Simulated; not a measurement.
## A barrier at the coupled-cluster level

Start structure (Si2AsNH10, singlet), relaxed at PBE0-D4/def2-TZVP:

| atom | x (Å) | y (Å) | z (Å) |
| --- | --- | --- | --- |
| Si1 | -0.4826 | -1.0527 | 1.1003 |
| N2 | 0.7571 | -0.0489 | 1.7605 |
| H3 | 0.1740 | -2.0400 | 0.2017 |
| H4 | -1.2689 | -1.8428 | 2.0998 |
| Si5 | -1.9834 | 0.2968 | -0.0864 |
| H6 | 1.7217 | 0.4723 | -0.8657 |
| As7 | 1.5819 | 0.1655 | -2.3489 |
| H8 | 0.5018 | 0.7835 | 2.2676 |
| H9 | 1.5743 | -0.4748 | 2.1695 |
| H10 | -2.5346 | 1.3501 | 0.8137 |
| H11 | -1.3291 | 0.9746 | -1.2384 |
| H12 | -3.1187 | -0.5209 | -0.5940 |
| H13 | 3.0787 | 0.3111 | -2.5889 |
| H14 | 1.3275 | 1.6260 | -2.6910 |

The step: Si₂NH₇ ([NH2][SiH2][SiH3]) + AsH₃ → Si₂AsH₇ ([SiH3][SiH2][AsH2]) + NH₃; bonds formed: Si1–As7, N2–H6; bonds broken: Si1–N2, H6–As7. Program: an electronic-structure code. Basis: def2-TZVPP and def2-QZVPP. Cores are frozen in the correlated methods. Filled d shells of the heavier atoms are correlated. The def2 sets are not built for correlating such inner shells, so the correlated values are less sure here. Extrapolation: Hartree–Fock as exp(−7.88 √X), correlation as X^−2.97. Energies below are by CCSD(T) at an estimated basis limit (MP2 extrapolated from triple and quadruple zeta, plus CCSD(T) − MP2 in triple zeta).

Task: What are the electronic barrier and the energy of the step, from the start structure to the end structure? (An estimate is asked for; the value comes from the calculation.)

Result: The calculation gives: Barrier 1.279 eV; step energy -0.062 eV (downhill); reverse barrier, their difference, 1.341 eV. Barrier and step energy count from the start structure, the reverse barrier from the end structure.

The saddle point: One imaginary mode of 154i cm⁻¹.
| pair | start (Å) | saddle (Å) | end (Å) |
| --- | --- | --- | --- |
| Si1–As7 | 4.20 | 3.31 | 2.37 |
| N2–H6 | 2.85 | 1.10 | 1.01 |
| Si1–N2 | 1.73 | 1.86 | 3.23 |
| H6–As7 | 1.52 | 2.18 | 4.10 |

Zero-point energy (harmonic, PBE0-D4): ZPE is 2.458 eV at the start and 2.526 eV at the saddle, so the barrier goes from 1.279 to 1.348 eV.

T1 diagnostic: at most 0.014.

Labels in which every atom is bracketed show which atoms are joined, not bond orders.

For scale, one of the runs: CCSD(T)/def2-TZVPP, 303 basis functions, launched by `dft run in.yaml --threads 8 --pin off --events-out ev --progress --plain --max-ram 19148MiB`. Hardware: 8 CPU threads of an Arm Neoverse V1, shared host. Wall time 4.5 min; peak host memory 9.6 GiB.
